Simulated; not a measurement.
Reactions of C₂H₅CdCl (`C[CH2][Cd][Cl]`).

Computed with an electronic-structure code on PBE0-D4/def2-TZVP structures; ΔE is electronic, products minus reactants. CBS: MP2 limit from def2 TZ/QZ plus the TZ coupled-cluster correction, frozen cores. def2 core potentials past Kr. For Br, Cd, Mg outer-core shells are correlated without core-valence functions, which leaves a few kJ/mol of doubt a bond. Scalar relativity is left out up to krypton. Each species was taken in one conformer, which may not be the lowest.

(1) Order these by ΔE at CCSD(T)/CBS, lowest first. (Estimate.)
A. `C[CH2][Cd][Cl]` + `CC(=N)Cl` → `C/N=C(/C)Cl` + `[CH3][Cd][Cl]`
B. `C[CH2][Cd][Cl]` + `COB(O)Br` → `C[O][Cd][Cl]` + `CCB(O)Br`
C. `C[CH2][Cd][Cl]` + `[SH][Mg][Cl]` → `[SH][Cd][Cl]` + `C[CH2][Mg][Cl]`
D. `C[CH2][Cd][Cl]` + `OC[SiH2]Cl` → `[OH][Cd][Cl]` + `CCC[SiH2]Cl`

Largest T1 diagnostic: 0.016, for `C[O][Cd][Cl]`.

Answers

(1) D (-22.3 kcal/mol), A (+0.5 kcal/mol), C (+11.0 kcal/mol), B (+27.7 kcal/mol).

Wall times of runs on species here: PBE0-D4/def2-TZVP vibrational analysis (12 runs), 15 s to 3.1 min each. They ran on 2 to 4 threads of Arm Neoverse V1 or Arm Neoverse V2 (where recorded). Some shared hosts; development build.
